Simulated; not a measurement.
Calculated with an electronic-structure code (gas phase, PBE0-D4/def2-TZVP geometries, no zero-point term in ΔE). CCSD(T)/CBS adds triple-zeta CCSD(T) − MP2 to the extrapolated MP2 energy (def2 sets, frozen cores). DFT in def2-TZVPP. For Ge outer-core shells are correlated without core-valence functions, which leaves a few kJ/mol of doubt a bond. Scalar relativity is left out up to krypton. Each species was taken in one conformer, which may not be the lowest.

Reaction (redistribution): `C[BH][GeH2][F]` + `[SiH3][SiH2]O[SiH2]S` → `CBO[SiH2][SiH3]` + `[F][GeH2][SiH2]S`

`C[BH][GeH2][F]`:

Z-matrix (Å, degrees):
```
C
B 1 1.548
H 1 1.091 2 117.0
H 1 1.104 2 103.7 3 117.2
H 1 1.093 2 113.4 3 -129.6
Ge 2 2.063 1 121.8 3 -17.0
H 2 1.197 1 119.9 3 165.8
F 6 1.753 2 110.1 1 -173.2
H 6 1.543 2 114.5 1 -55.6
H 6 1.544 2 113.5 1 69.6
```

`[SiH3][SiH2]O[SiH2]S`:

```xyz
13

Si   -1.540    0.533   -1.537
Si   -1.217   -0.521    0.534
O     0.323   -1.092    0.695
Si    1.857   -0.590    0.457
S     2.129    1.469    0.934
H    -1.310   -0.425   -2.652
H    -2.940    1.033   -1.617
H    -0.608    1.681   -1.696
H    -1.512    0.432    1.639
H    -2.127   -1.687    0.668
H     2.728   -1.444    1.294
H     2.215   -0.676   -0.979
H     2.002    1.289    2.260
```

`CBO[SiH2][SiH3]`:

Cartesian coordinates in Å:
```
C -0.505 1.167 1.636
B 0.942 1.196 1.041
O 1.250 0.776 -0.211
Si 0.360 0.157 -1.467
Si -0.320 -2.041 -1.017
H -1.291 0.842 0.950
H -0.771 2.156 2.023
H -0.520 0.503 2.509
H 1.865 1.597 1.701
H -0.828 1.016 -1.733
H 1.239 0.195 -2.662
H -1.211 -2.077 0.175
H 0.858 -2.910 -0.758
H -1.066 -2.577 -2.188
```

`[F][GeH2][SiH2]S`:

Z-matrix (Å, degrees):
```
Ge
Si 1 2.389
F 1 1.748 2 106.9
H 1 1.541 2 113.2 3 115.8
H 1 1.540 2 114.7 3 -116.5
S 2 2.137 1 111.5 3 -65.3
H 2 1.489 1 108.5 3 170.8
H 2 1.483 1 110.0 3 51.1
H 6 1.344 2 94.8 1 -58.6
```

Q: Is it downhill or uphill in electronic energy at CCSD(T)/CBS, and by how much? (Estimate.)

A: Computed: Downhill: ΔE = -36.1 kJ/mol.

Q: What do these levels give: PBE-D4, PBE0-D4, ωB97M-V, B2PLYP, HF/def2-QZVPP, SCS-MP2/def2-QZVPP? (Estimate.)

A: Computed: PBE-D4 -51.5, PBE0-D4 -46.7, ωB97M-V -39.6, B2PLYP -40.4, HF/def2-QZVPP -30.0, SCS-MP2/def2-QZVPP -32.6 kJ/mol.

Largest T1 diagnostic among the species: 0.013.

In def2-TZVPP, CCSD(T) changes the Hartree–Fock value by −7.6 kJ/mol (the triples alone add −2.2 kJ/mol) and MP2 changes it by −5.0 kJ/mol. From PBE to PBE0 (25 % exact exchange), in def2-TZVPP and without D4, ΔE moves by +4.9 kJ/mol.

Wall-clock times of runs on species here (9 to 14 atoms): PBE-D4/def2-TZVPP single point (4 runs), 1.9 to 4 s each; PBE0-D4/def2-TZVPP single point (4 runs), 2.4 to 6 s each; wB97M-V/def2-TZVPP single point (4 runs), 9 to 21 s each; MP2/def2-QZVPP single point (4 runs), 15 to 51 s each; PBE0-D4/def2-TZVP vibrational analysis, 4.1 min; CCSD(T)/def2-TZVPP single point (4 runs), 1.7 to 18 min each. They ran on 4 threads of AMD EPYC 7R43 or Arm Neoverse V1. The hosts were shared, so the times are rough. The program was a development build.
